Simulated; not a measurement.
Basis-set extrapolation for CH$_{9}$B$_{2}$NSi (`BCB(N)[SiH3]`) (PBE0-D4/def2-TZVP geometry, frozen core). Multiplicity 1, RHF reference.

|  | def2-TZVPP | def2-QZVPP |
| --- | --- | --- |
| HF | -435.948448 | -435.964417 |
| MP2 correlation | -0.721236 | -0.768894 |
| CCSD(T) correlation | -0.814271 | not run |

Energies in hartree. Use E(X) = E(∞) + A·exp(−7.88·√X) for Hartree–Fock and E(X) = E(∞) + B·X^(−2.97) for correlation, with X = 3 and 4, and add CCSD(T) minus MP2 of the smaller set to the MP2 limit.

What is the CCSD(T) energy at the basis-set limit?

HF limit: -435.964417 + (-0.015969) × 0.13774 = -435.96662. MP2 limit: -0.768894 + (-0.047658) × 0.74074 = -0.80420. Higher-order term: -0.814271 − (-0.721236) = -0.09303. Total: -436.86385 hartree, 2.75 eV below CCSD(T)/def2-TZVPP.

Wall-clock times of runs on this molecule (14 atoms): PBE0-D4/def2-TZVPP single point, 2.4 s; PBE0-D4/def2-TZVP vibrational analysis, 2.3 min. They ran on 4 threads of Intel Xeon Platinum 8581C. The hosts were shared, and the program was a development build.
